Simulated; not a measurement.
FeCpCl(CO)(PF3) (C₆H₅ClF₃FeOP) was relaxed with r2SCAN-D4 (def2-SVP) in these states: neutral singlet, neutral triplet. The geometries follow in no particular order.

A:

```xyz
18

Fe    0.4036   -0.2739    0.0824
C    -1.0593    1.1787   -0.2997
C    -1.2216    0.0573   -1.1773
C    -0.0162   -0.0556   -1.9443
C     0.8867    0.9623   -1.5258
C     0.2362    1.7288   -0.5048
H    -1.8006    1.5404    0.4150
H    -2.1048   -0.5753   -1.2601
H     0.1874   -0.8170   -2.6981
H     1.9099    1.1005   -1.8725
H     0.6871    2.5386    0.0673
Cl    2.3409    0.1422    1.2266
C     0.8668   -1.9443   -0.1547
O     1.1624   -3.0396   -0.3523
P    -0.3733   -0.5665    1.9708
F    -0.3534    0.6347    3.0082
F     0.1780   -1.7106    2.9140
F    -1.9299   -0.9006    2.1053
```

B:

```
atom    x (Å)    y (Å)    z (Å)
 Fe1  -0.2436  -0.6713   0.0423
  C2   0.6711   1.3778   0.3180
  C3   1.5427   0.3350   0.7117
  C4   0.9207  -0.3699   1.8175
  C5  -0.3288   0.2394   2.0730
  C6  -0.5204   1.2632   1.0990
  H7   0.8452   2.0944  -0.4865
  H8   2.5350   0.1308   0.3076
  H9   1.3657  -1.1968   2.3720
 H10  -1.0745  -0.0970   2.7936
 H11  -1.4209   1.8675   0.9806
Cl12  -2.4250  -1.2044  -0.1633
 C13   0.4110  -2.2261  -0.4695
 O14   0.8416  -3.2483  -0.7817
 P15  -0.6311   0.1451  -2.1546
 F16  -1.6548   1.3670  -2.1012
 F17  -1.3235  -0.6889  -3.3185
 F18   0.4894   0.8824  -3.0401
```

Judge from the bond lengths which geometry belongs to which state (an estimate).

A is the neutral singlet (Fe1–P15 2.063 Å, Fe1–C2 2.097 Å, Fe1–C5 2.085 Å); B is the neutral triplet (Fe1–P15 2.376 Å, Fe1–C2 2.261 Å, Fe1–C5 2.227 Å).

A triplet lies near this restricted singlet, and broken spin symmetry wasn't tried. At PBE0-D4/def2-SVP a singlet lies 0.65 eV below the neutral triplet.

Cost: of two timed runs behind this (r2SCAN-D4/def2-SVP relaxation; inputs of 18 atoms), the shorter took 89 s of wall time and the longer 7.6 min, on 6 threads of AMD EPYC. Launch command: `dft run in.yaml --threads 6 --pin off --events-out ev --progress --plain --max-ram 7833MiB`. The hosts were shared with other jobs. The program was a development build.
